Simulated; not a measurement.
The mean radii <r> (bohr) of the occupied orbitals of an atom or ion are listed with their occupations. All-electron calculation, Dirac Kohn-Sham, PBE, spin-unpolarised, spherical densities, finite nucleus; Fermi nuclear charge, rms radius of each element as measured or else 0.836 A^(1/3) + 0.57 fm. Program: a radial shooting solver on a logarithmic mesh with Libxc functionals.

orbital  occ.      <r>
1s1/2       2  0.01052
2s1/2       2  0.04319
2p1/2       2  0.03386
2p3/2       4  0.04655
3s1/2       2   0.1139
3p1/2       2   0.1056
3p3/2       4   0.1282
3d3/2       4   0.1095
3d5/2       6   0.1158
4s1/2       2   0.2446
4p1/2       2   0.2404
4p3/2       4   0.2822
4d3/2       4   0.2741
4d5/2       6   0.2854
4f5/2       6   0.2654
4f7/2       8   0.2707
5s1/2       2   0.4878
5p1/2       2   0.4975
5p3/2       4   0.5810
5d3/2       4   0.6197
5d5/2       6   0.6455
6s1/2       2    1.001
6p1/2       2    1.066
5f5/2       6   0.7674
5f7/2       7   0.7841
6p3/2       4    1.251

Name the element and its charge. Open shells, if any, fill j = l - 1/2 first.

Answer. Z = 108, hassium, charge +9: Hs9+ in [Rn] 5f13. The 1s radius gives Z: for a bare nucleus <r> = (2 gamma + 1)/(2Z) with gamma = sqrt(1 - (Z/c)^2), 0.01033 bohr for Z = 108, and screening makes it slightly larger (0.01052 here). The occupations add up to 99, and the charge is Z minus that.

Run time: the run behind this took 0.24 s of wall time on one thread (processor not recorded).
